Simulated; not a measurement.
vinyl chloride (C2H3Cl), singlet, geometry from GFN2-xTB.

Here is a job for the program.
Input:
```yaml
crystal:
  periodic: [false, false, false]
  atoms:
    - {symbol: C, position_ang: [-0.00166171, 0.75402237, -0.00088725]}
    - {symbol: C, position_ang: [1.28837330, 1.02145870, -0.01345388]}
    - {symbol: Cl, position_ang: [-0.62447944, -0.84989830, 0.00694605]}
    - {symbol: H, position_ang: [-0.77301421, 1.50855401, 0.00553160]}
    - {symbol: H, position_ang: [2.03491225, 0.24685501, -0.01961314]}
    - {symbol: H, position_ang: [1.63398290, 2.03997571, -0.01795455]}
basis:
  gaussian:
    orbitals: STO-3G
magnetization: {spin_polarized: false}
correlation: {method: mp2, electrons: outside_noble_gas}
accuracy: high
```

Estimate the MP2 correlation energy that MP2/STO-3G returns for this input.

-0.1267 Eh

Predict the number of basis functions from MP2/STO-3G.

22

Predict the total energy from MP2/STO-3G.

-531.2030 Eh
